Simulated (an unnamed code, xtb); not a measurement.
## Relative energy of two conformers of C3H7BeBr

Structure I is `CC[CH2][Be][Br]`, a singlet and structure II is `CC[CH2][Be][Br]`, a singlet. Both are isolated molecules in the gas phase, relaxed with PBE-D3(BJ)/def2-SVP.

I (Å):

```xyz
12

C     1.6410   -2.0687   -1.0902
C     0.8095   -0.9886   -0.3939
C     1.1496    0.4442   -0.8620
Be    0.2925    1.7051   -0.1587
Br   -0.7139    3.1889    0.6668
H     2.7256   -1.9174   -0.9067
H     1.3785   -3.0876   -0.7375
H     1.4880   -2.0428   -2.1898
H    -0.2709   -1.1933   -0.5633
H     0.9539   -1.0691    0.7064
H     2.2398    0.6323   -0.7053
H     1.0200    0.5086   -1.9700
```

II (Å):

```tsv
atom	x (Å)	y (Å)	z (Å)
C	-0.8159	0.8015	-1.5091
C	-0.8005	-0.7276	-1.4577
C	0.0190	-1.2866	-0.2739
Be	-0.4517	-0.7849	1.2617
Br	-1.0062	-0.2167	3.0699
H	-1.4004	1.1842	-2.3705
H	0.2124	1.2120	-1.5942
H	-1.2650	1.2339	-0.5872
H	-1.8463	-1.1017	-1.3979
H	-0.4014	-1.1195	-2.4202
H	1.0932	-1.0090	-0.4068
H	0.0162	-2.4019	-0.2992
```

Energies in hartree; the thermal terms are from PBE-D3(BJ)/def2-SVP harmonic frequencies (ideal gas, rigid rotor, one conformer each, 298.15 K, 1 atm) and include the zero-point energy:

```
                               I            II
E, CCSD(T)/def2-SVP  −2705.153883  −2705.153684
    E, MP2/def2-SVP  −2705.086757  −2705.086579
  E, MP2/def2-TZVPP  −2705.722966  −2705.722955
  zero-point energy      0.092886      0.092919
       H(298 K) − E      0.100869      0.100849
       G(298 K) − E      0.060420      0.060340
```

Problem. Correct the CCSD(T) difference for the basis set by the MP2 change, then work out ΔE, ΔE₀, ΔH and ΔG for I → II in kJ/mol (1 Eh = 2625.50 kJ/mol) and the equilibrium ratio [II]/[I].

Solution. 1. Differences II − I: CCSD(T) +0.000199, MP2 in the small set +0.000178, MP2 in the large set +0.000011 Eh.
2. ΔE = +0.000199 + (+0.000011 − (+0.000178)) = +0.000032 Eh = +0.08 kJ/mol.
3. ΔE₀ = ΔE + ΔZPE = +0.000032 + (+0.000033) Eh = +0.17 kJ/mol.
4. ΔH = ΔE + (−0.000020) Eh = +0.03 kJ/mol.
5. ΔG = ΔE + (−0.000080) Eh = −0.13 kJ/mol, so ΔS = (ΔH − ΔG)/T = +0.5 J/(mol K).
6. kT = 0.9442 mEh, so K = [II]/[I] = exp(−ΔG/kT) = exp(+0.05) ≈ 1.1.

The two are too close for this level to say which is favoured. An error of 4 kJ/mol in ΔG would change K by a factor of 5. Mirror images and further conformers aren't counted.

Other levels gave ΔE = −0.6 (PBE-D3(BJ)/def2-SVP); +1.3 (HF/def2-SVP); +0.5 (MP2/def2-SVP); +0.5 (CCSD(T)/def2-SVP) kJ/mol. The correlated steps freeze 12 core orbitals; the filled d shell of Br is correlated; the last core shell of Be is correlated, in a basis made for valence electrons. Programs: unnamed code.

The unnamed code was a development build.
